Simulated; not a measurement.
Reactions of BFH₃NTe (`NB(F)[TeH]`).

Calculated with an electronic-structure code (gas phase, PBE0-D4/def2-TZVP geometries, no zero-point term in ΔE). CCSD(T)/CBS is the MP2 limit (def2-TZVPP, def2-QZVPP) plus CCSD(T) − MP2 in def2-TZVPP, frozen cores. This one scheme is used for every species, atoms too. Functionals use def2-TZVPP. Open shells (•) are unrestricted, without spin–orbit coupling. Spin–orbit coupling would lower the free atoms: a little for B, F; strongly for Te. def2 core potentials past Kr. Bonds to Br, Ge, Se, Te are less sure, by a few kJ/mol each and by 10 to 20 or more in all where they break to atoms, as the def2 sets lack core-valence functions. Scalar relativity is left out up to krypton. Each species was taken in one conformer, which may not be the lowest.

```
                                                reaction  B2PLYP (kcal/mol)  CCSD(T)/CBS(def2) (kcal/mol)
               `NB(F)[TeH]` + H₂Se → `NB(F)[SeH]` + H₂Te               -3.2                          -2.6
     `NB(F)[TeH]` + `CC[SeH]` → `CC([SeH])[TeH]` + `NBF`               17.6                          16.0
             `NB(F)[TeH]` + `C#CN` → `NC#C[TeH]` + `NBF`               11.2                          12.7
                    `NB(F)[TeH]` + NH₃ → `NB(N)F` + H₂Te              -12.9                         -11.0
                `NB(F)[TeH]` → B• + F• + 3 H• + N• + Te•              594.0                         600.4
                 `NB(F)[TeH]` + CH₃OH → `COB(N)F` + H₂Te              -21.0                         -19.2
`NB(F)[TeH]` + `[CH3][GeH3]` → `NB(F)[CH2][GeH3]` + H₂Te                6.1                           6.1
                   `NB(F)[TeH]` + PH₃ → `P[TeH]` + `NBF`                0.4                           0.8
                 `NB(F)[TeH]` + CH₄ → `CB(N)[TeH]` + H–F               32.0                          28.3
                   `NB(F)[TeH]` + HBr → `NB(F)Br` + H₂Te               -9.2                          -8.3
```

Largest T1 diagnostic: 0.014, for B•.

Wall-clock times of runs on species here (2 to 12 atoms): PBE0-D4/def2-TZVPP single point (22 runs), 0.15 to 8.5 s each; PBE0-D4/def2-TZVP vibrational analysis (19 runs), 1.2 s to 4.3 min each. They ran on 2 to 4 threads of various AMD EPYC, Arm Neoverse and Intel Xeon processors (where recorded). Some hosts were shared, so the times are rough. The program was a development build.
